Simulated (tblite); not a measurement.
Compound: C8H14NP.
SMILES with atom numbers: `[N:1]#[C:2][CH2:3][PH:4][CH:5]1[CH2:6][CH2:7][CH2:8][CH2:9][CH2:10]1` (hydrogens: H11, H12 on C3; H13 on P4; H14 on C5; H15, H16 on C6; H17, H18 on C7; H19, H20 on C8; H21, H22 on C9; H23, H24 on C10)

Computed with GFN2-xTB (tblite), gas phase: L-BFGS steps from a force-field or distance-geometry start until the largest atomic force falls under 0.01 eV/Å.

The end geometry, which sets the zero of energy:
```
atom  x, y, z in Å
N1      3.0601    2.1953    0.9534
C2      2.9242    1.0613    0.8770
C3      2.7675   -0.3533    0.7373
P4      2.1030   -0.8357   -0.9632
C5      0.2922   -0.3890   -0.8167
C6     -0.0057    1.0123   -0.2911
C7     -1.5085    1.2753   -0.3588
C8     -2.2726    0.2348    0.4551
C9     -1.9604   -1.1723   -0.0466
C10    -0.4581   -1.4371    0.0059
H11     3.7447   -0.8333    0.8518
H12     2.0971   -0.7501    1.5044
H13     2.4703    0.3679   -1.5841
H14    -0.0675   -0.4528   -1.8546
H15     0.5327    1.7624   -0.8762
H16     0.3237    1.1054    0.7462
H17    -1.8374    1.2331   -1.4000
H18    -1.7219    2.2761    0.0209
H19    -3.3455    0.4236    0.3851
H20    -1.9884    0.3173    1.5069
H21    -2.3082   -1.2756   -1.0771
H22    -2.4874   -1.9111    0.5612
H23    -0.1269   -1.3975    1.0474
H24    -0.2387   -2.4375   -0.3767
```

Question: These geometries come from the run, each turned onto the end geometry. Order them by energy, lowest first.
A.
```
atom  x, y, z in Å
N1      3.0798    2.2150    0.8911
C2      2.9334    1.0810    0.8399
C3      2.7676   -0.3361    0.7371
P4      2.0990   -0.8534   -0.9510
C5      0.2910   -0.3974   -0.8049
C6      0.0015    1.0039   -0.2745
C7     -1.5001    1.2821   -0.3325
C8     -2.2856    0.2266    0.4422
C9     -1.9635   -1.1780   -0.0619
C10    -0.4633   -1.4464    0.0114
H11     3.7423   -0.8199    0.8609
H12     2.0929   -0.7017    1.5160
H13     2.4720    0.3357   -1.5959
H14    -0.0717   -0.4555   -1.8419
H15     0.5407    1.7497   -0.8657
H16     0.3431    1.0949    0.7594
H17    -1.8244    1.2906   -1.3761
H18    -1.6999    2.2688    0.0898
H19    -3.3558    0.4179    0.3395
H20    -2.0341    0.2981    1.5034
H21    -2.2914   -1.2807   -1.0994
H22    -2.5010   -1.9171    0.5362
H23    -0.1429   -1.4124    1.0563
H24    -0.2414   -2.4462   -0.3719
```
B.
```
atom  x, y, z in Å
N1      3.2451    2.4042    0.5273
C2      3.0316    1.2842    0.6166
C3      2.8203   -0.1253    0.7426
P4      2.0956   -0.9600   -0.7971
C5      0.2846   -0.4792   -0.7358
C6      0.0296    0.8856   -0.1119
C7     -1.4377    1.2719   -0.2444
C8     -2.3107    0.2151    0.4261
C9     -2.0483   -1.1643   -0.1751
C10    -0.5727   -1.5402   -0.0470
H11     3.7897   -0.5993    0.9260
H12     2.1709   -0.3289    1.5965
H13     2.4467    0.0877   -1.6574
H14    -0.0148   -0.4500   -1.7938
H15     0.6660    1.6430   -0.5709
H16     0.2726    0.8446    0.9500
H17    -1.7063    1.3469   -1.3003
H18    -1.6000    2.2439    0.2271
H19    -3.3680    0.4729    0.3230
H20    -2.0840    0.1715    1.4939
H21    -2.3355   -1.1609   -1.2299
H22    -2.6685   -1.9116    0.3287
H23    -0.3157   -1.6115    1.0121
H24    -0.4019   -2.5207   -0.4988
```
C.
```
atom  x, y, z in Å
N1      3.2820    2.4356    0.3062
C2      3.0336    1.3371    0.5300
C3      2.7951   -0.0478    0.8089
P4      2.1150   -1.0281   -0.6756
C5      0.3196   -0.4197   -0.7904
C6      0.0442    0.8611   -0.0083
C7     -1.4115    1.2559   -0.2340
C8     -2.3623    0.2592    0.4204
C9     -2.0696   -1.1882    0.0047
C10    -0.5977   -1.5666   -0.2972
H11     3.7484   -0.4850    1.1162
H12     2.1095   -0.1507    1.6534
H13     2.6549   -0.1632   -1.6361
H14     0.1650   -0.2167   -1.8611
H15     0.7103    1.6691   -0.3257
H16     0.1982    0.6815    1.0565
H17    -1.5904    1.3065   -1.3092
H18    -1.6121    2.2333    0.2000
H19    -3.3972    0.4815    0.1323
H20    -2.3043    0.3742    1.5034
H21    -2.6730   -1.3579   -0.8881
H22    -2.4520   -1.8749    0.7589
H23    -0.1156   -2.0072    0.5948
H24    -0.6019   -2.3693   -1.0526
```
D.
```
atom  x, y, z in Å
N1      3.1725    2.3471    0.4522
C2      3.0085    1.2264    0.6173
C3      2.8235   -0.1861    0.7596
P4      2.0942   -0.9631   -0.7995
C5      0.2953   -0.4412   -0.7193
C6      0.0193    0.9312   -0.1101
C7     -1.4626    1.2724   -0.2480
C8     -2.3155    0.2068    0.4317
C9     -2.0304   -1.1677   -0.1657
C10    -0.5495   -1.5135   -0.0299
H11     3.7966   -0.6583    0.9354
H12     2.1714   -0.4180    1.6062
H13     2.4701    0.0917   -1.6447
H14     0.0016   -0.4132   -1.7794
H15     0.6233    1.6934   -0.6056
H16     0.2855    0.9363    0.9504
H17    -1.7237    1.3374   -1.3066
H18    -1.6554    2.2459    0.2048
H19    -3.3736    0.4498    0.3219
H20    -2.0844    0.1919    1.4988
H21    -2.2938   -1.1551   -1.2262
H22    -2.6406   -1.9326    0.3232
H23    -0.2919   -1.5762    1.0308
H24    -0.3522   -2.4858   -0.4898
```
E.
```
atom  x, y, z in Å
N1      3.1105    2.2495    0.7546
C2      2.9569    1.1148    0.7858
C3      2.7894   -0.3051    0.7522
P4      2.1004   -0.8816   -0.9104
C5      0.2926   -0.4077   -0.7925
C6      0.0021    0.9865   -0.2429
C7     -1.4950    1.2848   -0.3026
C8     -2.2994    0.2181    0.4359
C9     -1.9828   -1.1774   -0.0952
C10    -0.4856   -1.4582   -0.0007
H11     3.7664   -0.7808    0.8941
H12     2.1262   -0.6495    1.5498
H13     2.4762    0.2761   -1.6111
H14    -0.0468   -0.4548   -1.8371
H15     0.5522    1.7432   -0.8071
H16     0.3295    1.0515    0.7972
H17    -1.8168    1.3327   -1.3457
H18    -1.6783    2.2624    0.1481
H19    -3.3646    0.4229    0.3148
H20    -2.0657    0.2534    1.5036
H21    -2.3027   -1.2573   -1.1370
H22    -2.5324   -1.9243    0.4811
H23    -0.1861   -1.4189    1.0500
H24    -0.2579   -2.4607   -0.3774
```

Answer: A (0.003 eV), E (0.010 eV), D (0.031 eV), B (0.055 eV), C (0.373 eV).

In the order of the answer:

```tsv
step	E above end (eV)	largest force (eV/Å)	rms force component (eV/Å)	rms distance from end (Å)	rms bond change (Å)	bond most changed (Å)
119	0.003	0.04	0.014	0.036	0.000	C6–C7 +0.001
109	0.010	0.11	0.028	0.087	0.001	P4–C5 +0.002
82	0.031	0.08	0.026	0.232	0.001	P4–C5 +0.004
72	0.055	0.14	0.049	0.258	0.002	C3–P4 +0.007
57	0.373	0.48	0.138	0.436	0.010	P4–C5 +0.028
```

The cost below is that of the whole relaxation. On Intel Xeon 6975P-C, one thread, no GPU, shared host, this took 1.1 s.
